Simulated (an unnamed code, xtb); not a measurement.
One start relaxed at several levels (xtb for GFN2-xTB, else the unnamed code in def2-TZVP; the unnamed code runs restricted): C2H10OSi2 (intended: SMILES OCC([SiH3])[SiH3]), all coordinates scaled by 1.20.

```xyz
15

O      1.6764     2.2444    -0.3541
C      0.7806     1.2676     0.6808
C      0.4570    -0.3584    -0.1115
Si    -0.8389    -0.1384    -1.9414
Si    -0.5702    -1.7476     1.3296
H      1.8290     3.2785     0.2165
H     -0.3743     1.8679     0.9864
H      1.4728     1.0801     1.8082
H      1.6128    -0.9147    -0.4727
H     -2.3848     0.5815    -1.4873
H     -1.1170    -1.7252    -2.6614
H     -0.0307     0.8998    -3.1171
H      0.4477    -1.9747     2.7527
H     -2.1168    -1.0529     1.8190
H     -0.8437    -3.3079     0.5522
```
Charge 0, spin multiplicity 1.

Bonds are judged by distance (1.2 times the sum of covalent radii, 1.32 for bridging hydrogen, 1.5 where pieces are held stiffly; atoms across a flat four-ring of two O, N, S or halogen bridges, and doubly bridged s-block atoms, are not joined).

```json
[
 {"level": "GFN2-xTB", "first stationary point": "minimum", "lowering from it (kcal/mol)": "0.0", "final structure": "same bonds", "point group": "C1", "C–C bonds (Å)": "1.517", "C–O bonds (Å)": "1.413", "C–Si bonds (Å)": "1.895 to 1.913", "lowest mode (cm⁻¹)": "89", "rough cost (core-s, shared machine)": "-"},
 {"level": "PBE", "first stationary point": "minimum", "lowering from it (kcal/mol)": "0.0", "final structure": "same bonds", "point group": "C1", "C–C bonds (Å)": "1.526", "C–O bonds (Å)": "1.436", "C–Si bonds (Å)": "1.892 to 1.903", "lowest mode (cm⁻¹)": "97", "rough cost (core-s, shared machine)": "900"},
 {"level": "PBE0", "first stationary point": "minimum", "lowering from it (kcal/mol)": "0.0", "final structure": "same bonds", "point group": "C1", "C–C bonds (Å)": "1.518", "C–O bonds (Å)": "1.417", "C–Si bonds (Å)": "1.879 to 1.889", "lowest mode (cm⁻¹)": "100", "rough cost (core-s, shared machine)": "1000"}
]
```

GFN2-xTB: Another start of this set ends 0.89 kcal/mol lower at this level (same bonds; that end against this one: another conformation, C–C–O–H torsions 62° against 173°; C1).
